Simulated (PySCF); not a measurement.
Work out the structure from these simulated measurements.

Formula: C7H9FO.

| Quantity | Value |
| --- | --- |
| Rotational structure | rotational constants A, B, C: 2.177, 2.020, 1.458 GHz [GFN2-xTB] |
| Triplet | lowest triplet excitation (Tamm–Dancoff): 3.72 eV [TDA PBE0/def2-SVPD] |
| 1H NMR | chemical shifts (computed TMS as zero) by class: 5.42 (1 H), 2.66 (1 H), 2.43 (1 H), 2.31 (1 H), 2.28 (1 H), 2.07 (1 H), 1.65 (1 H), 1.54 (1 H), 1.49 (1 H) ppm [GIAO PBE0/pcSseg-1] |
| Dipole | 4.64 D [PBE0/def2-SVPD] |
| UV, strongest line | among the 6 lowest singlet transitions: S4 at 7.33 eV (169 nm, f = 0.030) [TDDFT PBE0/def2-SVPD] |
| NMR, other nuclei | isotropic shieldings of nuclei other than C and H, by class: -333 (1 O), 374 (1 F) ppm [GIAO PBE0/pcSseg-1] |
| Polarisability | 76.8 au [PBE0/def2-SVPD] |
| UV, first state | lowest singlet excitation: 4.29 eV (289 nm, f = 0.000) [TDDFT PBE0/def2-SVPD] |
| 13C NMR | chemical shifts (computed TMS as zero) by class: 214.2 (1 C), 95.4 (1 C), 59.2 (1 C), 47.1 (1 C), 40.6 (1 C), 38.0 (1 C), 37.2 (1 C) ppm [GIAO PBE0/pcSseg-1] |

Gas-phase values; electronic properties from PySCF, density fitting. Levels stand in brackets. NMR shifts are as computed; neighbouring signals can stand in another order in a measured spectrum. Geometry: GFN2-xTB; no solvent, vibrations or thermal averaging. NMR values are class means; diastereotopic atoms form classes of their own.

Problem. Give a SMILES that accounts for the data.

Solution. Numbering: `[O:1]=[C:2]1[CH2:3][C@@H:4]2[CH2:5][C@H:6]([F:7])[C@H:8]1[CH2:9]2`. Its formula, C7H9FO, gives 3 degrees of unsaturation: 2 rings and 1 π bond in the structure found. 7 carbons fall into 7 classes; from least to most shielded: ketone carbonyl carbon [C2] (214.2 ppm), sp3 C–F carbon [C6] (95.4 ppm), sp3 carbon at a ring junction [C8] (59.2 ppm), sp3 carbon next to a carbonyl [C3] (47.1 ppm), ring CH2 carbon [C5] (40.6 ppm), ring CH2 carbon [C9] (38.0 ppm), sp3 carbon at a ring junction [C4] (37.2 ppm). Hydrogen classes from least to most shielded: 1 H on an sp3 C–F carbon, C6 (5.42 ppm), 1 H on an sp3 carbon at a ring junction, C8 (2.66 ppm), 1 H on an sp3 carbon at a ring junction, C4 (2.43 ppm), 1 H on an sp3 carbon next to a carbonyl, C3 (2.31 ppm), 1 H on a ring CH2 carbon, C5 (2.28 ppm), 1 H on an sp3 carbon next to a carbonyl, C3 (2.07 ppm), 1 H on a ring CH2 carbon, C5 (1.65 ppm), 1 H on a ring CH2 carbon, C9 (1.54 ppm), 1 H on a ring CH2 carbon, C9 (1.49 ppm). The other shieldings belong to: -333 ppm, ketone oxygen [O1]; 374 ppm, alkyl fluorine [F7]. S1 is mainly HOMO→LUMO (weight 0.97); the largest Löwdin shares of the orbital it empties are 0.54 on the ketone oxygen, 0.12 on the ketone carbonyl carbon, 0.12 on an sp3 carbon at a ring junction and 0.11 on the sp3 carbon next to a carbonyl, of the orbital it fills 0.35 on the ketone carbonyl carbon, 0.30 on the ketone oxygen, 0.08 on the sp3 carbon next to a carbonyl and 0.06 on the sp3 C–F carbon. The optimised geometry has point group C1 and is an asymmetric top. Structure: `O=C1C[C@@H]2C[C@H](F)[C@H]1C2`. Computed isomers that give other values at the same levels: `C#C[C@@H]1CC[C@@]1(F)OC` (13C chemical shifts (computed TMS as zero) by class: 117.3 (1 C), 86.3 (1 C), 81.4 (1 C), 51.8 (1 C), 36.9 (1 C), 36.6 (1 C), 20.3 (1 C) ppm); `CC#C[C@]1(F)CCOC1` (13C chemical shifts (computed TMS as zero) by class: 96.8 (1 C), 92.2 (1 C), 88.0 (1 C), 85.9 (1 C), 72.3 (1 C), 48.6 (1 C), 4.7 (1 C) ppm); `C#C[C@H](F)C(=C)COC` (13C chemical shifts (computed TMS as zero) by class: 152.5 (1 C), 116.9 (1 C), 84.6 (1 C), 84.6 (1 C), 84.4 (1 C), 78.8 (1 C), 61.2 (1 C) ppm). The assignments are read from this structure; whether some other isomer fits the data as well wasn't checked. The mirror image fits equally.

Wall times with 18 atoms in the input: PBE0/pcSseg-1 NMR shielding (4 runs), 27 to 41 s each; TDDFT PBE0/def2-SVPD, 45 s. They ran on one thread of Arm Neoverse V2 (where recorded). The times give a sense of scale, and aren't a controlled comparison. Some hosts were shared with other jobs.
